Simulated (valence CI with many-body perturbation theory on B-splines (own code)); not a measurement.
Mc¹⁰⁹⁺: E2, M1, M2 decay

Level of theory: valence CI with perturbative core correlation (CI+MBPT): four valence electrons over a frozen Dirac-Fock core [He], radial functions for each j: 11 s, 11 p, 9 d, 7 f, 5 g, 2 h, 1 i, with the one-electron correlation potential Σ1, the two-electron term Σ2, the three-electron term Σ3, Breit, model QED; selected CI, second order for the rest (own B-spline code, finite nucleus).

No measured spectrum was set against this ion. As an estimate, large intervals hold to a few tenths of a per cent, small ones and those within an open d or f shell to about a per cent. Among the levels kept, up to 310 cm⁻¹ of a level comes from second order outside the variational space, and about a tenth of that is noise between levels of different J, which matters for small intervals. The start configuration was taken from a lighter ion of the sequence.

Lines 1 to 50 of 52 in falling wavelength, among levels below 48194 eV, chosen from the decays that carry over 1 % of a level's rate. Wavelengths and rates use the calculated energies. Electric multipoles are in the length gauge, E1 and E2 with the static RPA response of the core. S is in atomic units (e²a₀⁴ for E2 and M2, e²a₀⁶ for E3), for M1 in squared Bohr magnetons. Weak lines are less certain than strong ones. Lines between different terms over intervals too small for the method are left out, as are lines whose strength nearly cancels.

Levels are named by their leading jj configuration (3d3/2^4 stands for four electrons in 3d with j = 3/2), which in mixed levels can hold well under half, so a name can repeat and another be missing. Letters in brackets count levels of one name in rising energy.

```
λ vac (Å)                       Upper                   Lower  Type   A (s⁻¹)  S (a.u.)
   0.9761      (2s 2p1/2^2 4d3/2) J=1     (2s 2p1/2^2 3s) J=1    E2  1.38e+13  3.28e-05
   0.9621      (2s 2p1/2^2 4f5/2) J=3  (2s 2p1/2^2 3p1/2) J=1    E2  2.77e+13  1.43e-04
   0.9593      (2s^2 2p1/2 4f5/2) J=3  (2s^2 2p1/2 3p1/2) J=1    E2  2.81e+13  1.43e-04
   0.9486  (2s 2p1/2 2p3/2^2) J=2 [a]  (2s 2p1/2^2 2p3/2) J=2    M1  1.27e+13  2.02e+00
   0.9482      (2s^2 2p1/2 2p3/2) J=1      (2s^2 2p1/2^2) J=0    M1  1.09e+13  1.03e+00
   0.9477      (2s^2 2p1/2 2p3/2) J=2      (2s^2 2p1/2^2) J=0    E2  4.58e+11  1.56e-06
   0.9386      (2s^2 2p3/2 3p1/2) J=1  (2s^2 2p1/2 3p1/2) J=0    M1  5.63e+12  5.18e-01
   0.9369          (2s^2 2p3/2^2) J=2  (2s^2 2p1/2 2p3/2) J=2    M1  8.37e+12  1.28e+00
   0.9369          (2s^2 2p3/2^2) J=2  (2s^2 2p1/2 2p3/2) J=2    E2  8.35e+11  2.69e-06
   0.9364          (2s^2 2p3/2^2) J=2  (2s^2 2p1/2 2p3/2) J=1    M1  8.30e+12  1.26e+00
   0.9293      (2s^2 2p3/2 3p1/2) J=2  (2s^2 2p1/2 3p1/2) J=1    M1  8.09e+12  1.20e+00
   0.9292      (2s^2 2p3/2 3p1/2) J=1  (2s^2 2p1/2 3p1/2) J=1    M1  2.69e+12  2.40e-01
   0.9280          (2s^2 2p3/2^2) J=0  (2s^2 2p1/2 2p3/2) J=2    E2  1.24e+12  7.63e-07
   0.9275          (2s^2 2p3/2^2) J=0  (2s^2 2p1/2 2p3/2) J=1    M1  1.70e+13  5.03e-01
   0.9127      (2s 2p1/2^2 2p3/2) J=2      (2s^2 2p1/2^2) J=0    M2  1.31e+11  3.72e-07
   0.6190      (2s 2p1/2^2 3p1/2) J=0  (2s 2p1/2^2 2p3/2) J=1    M1  6.94e+12  6.10e-02
   0.6148      (2s^2 2p3/2 3p1/2) J=2      (2s^2 2p3/2^2) J=0    E2  5.95e+12  2.33e-06
   0.6142      (2s^2 2p1/2 3p1/2) J=1  (2s^2 2p1/2 2p3/2) J=2    E2  1.57e+13  3.68e-06
   0.6142      (2s^2 2p1/2 3p1/2) J=1  (2s^2 2p1/2 2p3/2) J=2    M1  5.91e+12  1.52e-01
   0.6140      (2s^2 2p1/2 3p1/2) J=1  (2s^2 2p1/2 2p3/2) J=1    E2  1.57e+13  3.68e-06
   0.6140      (2s^2 2p1/2 3p1/2) J=1  (2s^2 2p1/2 2p3/2) J=1    M1  1.19e+12  3.06e-02
   0.6137      (2s 2p1/2^2 3p1/2) J=0  (2s 2p1/2^2 2p3/2) J=2    E2  3.15e+13  2.45e-06
   0.6109      (2s^2 2p3/2 3p1/2) J=2      (2s^2 2p3/2^2) J=2    E2  2.15e+13  8.16e-06
   0.6109      (2s^2 2p3/2 3p1/2) J=2      (2s^2 2p3/2^2) J=2    M1  3.44e+12  1.45e-01
   0.6108      (2s^2 2p3/2 3p1/2) J=1      (2s^2 2p3/2^2) J=2    E2  1.53e+13  3.48e-06
   0.6108      (2s^2 2p3/2 3p1/2) J=1      (2s^2 2p3/2^2) J=2    M1  5.68e+12  1.44e-01
   0.6101      (2s^2 2p1/2 3p1/2) J=0  (2s^2 2p1/2 2p3/2) J=2    E2  3.12e+13  2.35e-06
   0.6099      (2s^2 2p1/2 3p1/2) J=0  (2s^2 2p1/2 2p3/2) J=1    M1  6.78e+12  5.70e-02
   0.5185      (2s 2p1/2^2 3p3/2) J=2  (2s 2p1/2^2 2p3/2) J=1    E2  6.27e+12  1.05e-06
   0.5148      (2s 2p1/2^2 3p3/2) J=2  (2s 2p1/2^2 2p3/2) J=2    E2  1.51e+13  2.43e-06
   0.5144      (2s^2 2p1/2 3p3/2) J=2  (2s^2 2p1/2 2p3/2) J=2    E2  1.51e+13  2.42e-06
   0.5143      (2s^2 2p1/2 3p3/2) J=1  (2s^2 2p1/2 2p3/2) J=2    E2  1.08e+13  1.04e-06
   0.5143      (2s^2 2p1/2 3p3/2) J=2  (2s^2 2p1/2 2p3/2) J=1    E2  6.51e+12  1.05e-06
   0.5142      (2s^2 2p1/2 3p3/2) J=1  (2s^2 2p1/2 2p3/2) J=1    E2  1.09e+13  1.05e-06
   0.3792      (2s 2p1/2^2 4p3/2) J=2  (2s 2p1/2^2 2p3/2) J=2    E2  5.89e+12  2.06e-07
   0.3789      (2s^2 2p1/2 4p3/2) J=1  (2s^2 2p1/2 2p3/2) J=2    E2  4.26e+12  8.91e-08
   0.3789      (2s^2 2p1/2 4p3/2) J=2  (2s^2 2p1/2 2p3/2) J=2    E2  5.94e+12  2.07e-07
   0.3788      (2s^2 2p1/2 4p3/2) J=1  (2s^2 2p1/2 2p3/2) J=1    E2  4.12e+12  8.61e-08
   0.3751      (2s 2p1/2^2 4f7/2) J=3  (2s 2p1/2^2 2p3/2) J=1    E2  7.97e+13  3.70e-06
   0.3732      (2s 2p1/2^2 4f7/2) J=4  (2s 2p1/2^2 2p3/2) J=2    E2  9.51e+13  5.53e-06
   0.3728      (2s^2 2p1/2 4f7/2) J=4  (2s^2 2p1/2 2p3/2) J=2    E2  9.45e+13  5.47e-06
   0.3727      (2s^2 2p1/2 4f7/2) J=3  (2s^2 2p1/2 2p3/2) J=1    E2  8.17e+13  3.67e-06
   0.3727      (2s^2 2p1/2 3p1/2) J=1      (2s^2 2p1/2^2) J=0    M1  4.23e+11  2.43e-03
   0.3334      (2s^2 2p1/2 3p3/2) J=2      (2s^2 2p1/2^2) J=0    E2  2.12e+13  3.90e-07
   0.3334      (2s^2 2p1/2 3p3/2) J=1      (2s^2 2p1/2^2) J=0    M1  7.35e+12  3.03e-02
   0.3281      (2s 2p1/2^2 3d3/2) J=2      (2s^2 2p1/2^2) J=0    E2  2.02e+14  3.43e-06
   0.3215      (2s 2p1/2^2 3d5/2) J=2      (2s^2 2p1/2^2) J=0    E2  3.22e+14  4.93e-06
   0.2707      (2s^2 2p1/2 4p3/2) J=1      (2s^2 2p1/2^2) J=0    M1  3.53e+12  7.78e-03
   0.2707      (2s^2 2p1/2 4p3/2) J=2      (2s^2 2p1/2^2) J=0    E2  1.01e+13  6.57e-08
   0.2684      (2s^2 2p1/2 4f5/2) J=2      (2s^2 2p1/2^2) J=0    E2  8.15e+13  5.07e-07
```

The calculation behind this took 5.7 min of wall time on one thread of Intel Xeon Platinum 8375C (Ice Lake). The host was shared, so the time is rough.
